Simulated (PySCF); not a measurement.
A side-by-side comparison of computed properties.

First species: C3HClFPS.
InChI=1S/C3HClFPS/c4-3-6-2(5)1-7-3/h1H

Second species: C8H9N.
InChI=1S/C8H9N/c1-7(9)8-5-3-2-4-6-8/h2-6,9H,1H3/b9-7-

Levels: PBE0/def2-SVPD for dipole moment, HOMO energy, LUMO energy, HOMO–LUMO gap, static isotropic polarisability and electronic spatial extent ⟨r²⟩ about the centre of nuclear charge; TDDFT PBE0/def2-SVPD for lowest singlet excitation; TDA PBE0/def2-SVPD for lowest triplet excitation (Tamm–Dancoff); GFN2-xTB for rotational constant A and rotational constant C. Geometries: GFN2-xTB. All species are isolated and taken at one optimised geometry, non-relativistic unless stated; the electronic structure was computed with PySCF and density fitting.

The conformers computed, where there is a choice (atom-mapped SMILES and torsion angles):
- `[H]/[N:3]=[C:2](/[CH3:1])[c:4]1[cH:5][cH:6][cH:7][cH:8][cH:9]1`: C1–C2–C4–C5 36°

(1) Which of the two has the higher static isotropic polarisability, and by how much?

(2) Which of the two has the higher rotational constant A, and by how much?

(3) Which of the two has the higher HOMO–LUMO gap, and by how much?

(4) Which has the higher rotational constant C?

(5) Which has the higher T1 energy?

(6) Which has the higher LUMO energy?

(7) Which has the higher dipole moment?

(8) Which of the two has the higher S1 energy, and by how much?

Answers

(1) The second: 98.7 au against 90.1 au, a difference of 8.6 au.

(2) The second: 3.691 GHz against 3.042 GHz, a difference of 0.649 GHz.

(3) The second: 6.05 eV against 5.20 eV, a difference of 0.85 eV.

(4) The second: 0.954 GHz against 0.808 GHz, a difference of 0.146 GHz.

(5) The second: 3.74 eV against 2.86 eV, a difference of 0.88 eV.

(6) The second: -1.17 eV against -2.04 eV, a difference of 0.87 eV.

(7) The second: 2.55 D against 1.64 D, a difference of 0.91 D.

(8) The second: 4.64 eV against 4.54 eV, a difference of 0.10 eV.

On the first: The vertical singlet–triplet gap S1 − T1 is 1.68 eV (TDDFT singlet less Tamm–Dancoff triplet; S1: HOMO→LUMO, weight 0.74; T1: HOMO→LUMO, weight 0.93). The 8 singlets span 4.54 to 6.17 eV, and their oscillator strengths add up to 0.36.

On the second: The vertical singlet–triplet gap S1 − T1 is 0.90 eV (TDDFT singlet less Tamm–Dancoff triplet; S1: HOMO→LUMO, weight 0.63; T1: HOMO→LUMO, weight 0.77). The principal polarisabilities are 63.2, 104.0 and 128.9 au; their mean is the isotropic value.

Timing: of two timed runs behind this (TDDFT PBE0/def2-SVPD; inputs of 8 to 18 atoms), the shorter needed 31 s of wall time and the longer 1.7 min, on one thread (processor not recorded).
